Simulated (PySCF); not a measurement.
Cartesian coordinates in Å; atom numbers follow the order of the lines, from 1:
```xyz
8

Au    0.002   -0.730    1.060
C     0.059   -0.881    2.929
O     0.095   -0.921    4.063
O    -0.059   -0.635   -0.870
C    -0.030    0.539   -1.616
H    -0.920    1.181   -1.456
H    -0.009    0.280   -2.690
H     0.863    1.167   -1.419
```

Geometry: PBE0-D3(BJ)/def2-SVP; GIAO shifts from PySCF 2.14, gas phase, scalar relativity only through the core potential, averaged over equivalent atoms.

At B3LYP/pcSseg-1 (def2-TZVP on Au) (123 basis functions, 11 s wall time on 1 thread of an x86-64 server CPU, shared host):
| atoms | δ (ppm) |
| --- | --- |
| C2 | 170.8 |
| C5 | 62.5 |
| O3 | 355.2 |
| O4 | 79.9 |
| H6/H7/H8 | 4.07 |

Referencing at the same level of theory: 13C (σ = 179.24 ppm), 1H (σ = 31.38 ppm) against TMS; 17O (σ = 334.04 ppm) vs H2O.

Question: Predict the values at PBE0/pcSseg-1 (def2-TZVP on Au) on the same geometry.

Answer: 
```
   atoms  δ at PBE0/pcSseg-1 (def2-TZVP on Au)  change
      C2                                 172.4    +1.6
      C5                                  61.2    -1.3
      O3                                 354.9    -0.3
      O4                                  64.1   -15.8
H6/H7/H8                                  4.00   -0.07
```

Scale: 13C (σref 184.41) and 1H (σref 31.27) against TMS; 17O (σref 334.56) against H2O (reference shieldings calculated alike).

The largest change is at O4 (oxygen bonded to C, Au). Cost: 123 basis functions, 12 s wall time on 1 thread of an x86-64 server CPU, shared host.

Au is described by an effective core potential, so it has no shielding of its own here; spin–orbit effects on the atoms bonded to it, which can be large, are absent, and the values of these neighbours are rough. Unscaled 17O shifts of doubly bonded oxygen tend to come out too high, by tens of ppm or more. Experimental scales use liquid or dissolved standards, which lie at an offset from isolated H2O (liquid H2O: subtract about 36 ppm).
